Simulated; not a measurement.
Values are calculated unless marked as measured or tabulated.
Isoelectronic series with 11 electrons, each ion in its NIST ground configuration. Code: a radial shooting solver on a logarithmic mesh with Libxc functionals. Model: scalar-relativistic Kohn-Sham, PBEsol, spin-polarised, spherical densities, point nucleus; open shells are filled with parallel spins first (spin-orbit coupling, left out, can overturn this in heavy ions). Total energies (hartree) and mean radii <r> (bohr) (* marks an orbital that is empty in some or all of the ions):

| ion | configuration | E (hartree) | 3s down* | 3s up | 2p down |
|---|---|---|---|---|---|
| S5+ | [Ne] 3s1 | -391.53208 | 1.399 | 1.410 | 0.4375 |
| Sc10+ | [Ne] 3s1 | -725.64546 | 0.9030 | 0.9071 | 0.3024 |
| Fe15+ | [Ne] 3s1 | -1165.44662 | 0.6699 | 0.6720 | 0.2312 |
| Ga20+ | [Ne] 3s1 | -1712.57955 | 0.5324 | 0.5336 | 0.1869 |
| Kr25+ | [Ne] 3s1 | -2369.15396 | 0.4412 | 0.4420 | 0.1567 |
| Nb30+ | [Ne] 3s1 | -3137.77063 | 0.3760 | 0.3766 | 0.1347 |
| Pd35+ | [Ne] 3s1 | -4021.57088 | 0.3269 | 0.3274 | 0.1180 |
| Sb40+ | [Ne] 3s1 | -5024.30481 | 0.2886 | 0.2889 | 0.1048 |
| Ba45+ | [Ne] 3s1 | -6150.4209 | 0.2577 | 0.2579 | 0.09414 |
| Pm50+ | [Ne] 3s1 | -7405.1830 | 0.2322 | 0.2324 | 0.08532 |
| Dy55+ | [Ne] 3s1 | -8794.8241 | 0.2108 | 0.2109 | 0.07789 |
| Lu60+ | [Ne] 3s1 | -10326.7498 | 0.1924 | 0.1925 | 0.07154 |
| Os65+ | [Ne] 3s1 | -12009.8138 | 0.1765 | 0.1766 | 0.06604 |
| Tl70+ | [Ne] 3s1 | -13854.6950 | 0.1625 | 0.1626 | 0.06124 |
| Rn75+ | [Ne] 3s1 | -15874.4293 | 0.1500 | 0.1501 | 0.05699 |
| Pa80+ | [Ne] 3s1 | -18085.1791 | 0.1388 | 0.1388 | 0.05320 |

Time and hardware: 16 timed runs behind this needed 0.11 to 0.14 s of wall time each (median 0.11 s), on one thread of Intel Xeon Platinum 8488C. The hosts were shared with other jobs, which can slow a run.
